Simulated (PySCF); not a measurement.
Isomers of C8H10Si, mass 134.055 u with the commonest isotopes. Theory: PySCF 2.14.0, PBE0-D3(BJ)/def2-SVP geometry optimisation, gas phase. One conformer each, none proved a minimum here; rigid rotors.

Question: Order these by rotational constant B, largest first.
A. `[CH:1]#[C:2][Si:3]1([CH:4]=[CH2:5])[CH2:6][CH:7]=[CH:8][CH2:9]1` with C2–Si3–C4–C5 -1°
B. `[CH3:1][C:2]#[C:3][C:4]#[C:5]/[CH:6]=[CH:7]/[CH2:8][SiH3:9]` with C6–C7–C8–Si9 -103°
C. `[SiH3:1][C:2]1=[CH:3]/[CH:4]=[CH:5]\[CH:6]=[CH:7]/[CH:8]=[CH:9]\1` with C2–C3–C4–C5 -57°, C4–C5–C6–C7 55°, C6–C7–C8–C9 -55°, Si1–C2–C9–C8 -122°

Answer: A (1079 MHz), C (1019 MHz), B (307.9 MHz).

Question: Order these by rotational constant C, smallest first.
A. `[CH:1]#[C:2][Si:3]1([CH:4]=[CH2:5])[CH2:6][CH:7]=[CH:8][CH2:9]1` with C2–Si3–C4–C5 -1°
B. `[SiH3:1][C:2]1=[CH:3]/[CH:4]=[CH:5]\[CH:6]=[CH:7]/[CH:8]=[CH:9]\1` with C2–C3–C4–C5 -57°, C4–C5–C6–C7 55°, C6–C7–C8–C9 -55°, Si1–C2–C9–C8 -122°
C. `[CH3:1][C:2]#[C:3][C:4]#[C:5]/[CH:6]=[CH:7]/[CH2:8][SiH3:9]` with C6–C7–C8–Si9 -103°

Answer: C (300.8 MHz), B (816.4 MHz), A (886.7 MHz).

Question: Order these by rotational constant A, smallest first.
A. `[CH3:1][C:2]#[C:3][C:4]#[C:5]/[CH:6]=[CH:7]/[CH2:8][SiH3:9]` with C6–C7–C8–Si9 -103°
B. `[SiH3:1][C:2]1=[CH:3]/[CH:4]=[CH:5]\[CH:6]=[CH:7]/[CH:8]=[CH:9]\1` with C2–C3–C4–C5 -57°, C4–C5–C6–C7 55°, C6–C7–C8–C9 -55°, Si1–C2–C9–C8 -122°
C. `[CH:1]#[C:2][Si:3]1([CH:4]=[CH2:5])[CH2:6][CH:7]=[CH:8][CH2:9]1` with C2–Si3–C4–C5 -1°

Answer: C (1949 MHz), B (2406 MHz), A (6592 MHz).

```tsv
SMILES	point group	Ia (u·Å²)	Ib (u·Å²)	Ic (u·Å²)	κ	μa (D)	μb (D)	μc (D)
C#C[Si]1(C=C)CC=CC1	–	259.24	468.20	569.99	-0.64	0.36	0.13	0.01
[SiH3]C1=C/C=C\C=C/C=C\1	C1	210.09	495.94	619.05	-0.74	0.92	0.15	0.07
CC#CC#C/C=C/C[SiH3]	C1	76.66	1641.11	1680.23	-1.00	0.04	0.20	0.41
```

Run times: 3 timed runs behind this (PBE0-D3(BJ)/def2-SVP geometry optimisation; inputs of 19 atoms) took 2.6 to 3.9 min of wall time each, on one thread of various AMD EPYC, Arm Neoverse and Intel Xeon processors. The hosts were shared with other jobs.
